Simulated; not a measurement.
Task: Calculated with a radial shooting solver on a logarithmic mesh with Libxc functionals: scalar-relativistic Kohn-Sham, LDA (Slater exchange, VWN5 correlation), spin-unpolarised, spherical densities, finite nucleus; Fermi nuclear charge, rms radius of each element as measured or else 0.836 A^(1/3) + 0.57 fm. Response by self-consistent Sternheimer equations with the Hartree and adiabatic LDA kernel, the relativistic mass of each level held fixed and spin-orbit coupling left out. For heavy and open-shell atoms this level of theory can miss by tens of per cent. Rank Pa+, Rh2+, Be, Sc2+, Cs, Po (NIST ground configurations) by static dipole polarisability, largest first.

Result: Cs 352.7, Pa+ 82.56, Po 49.04, Be 43.77, Rh2+ 7.793, Sc2+ 5.088 bohr^3.

Timing: 6 timed runs behind this needed 0.11 to 1.2 s of wall time each (median 0.68 s), on one thread (processor not recorded).
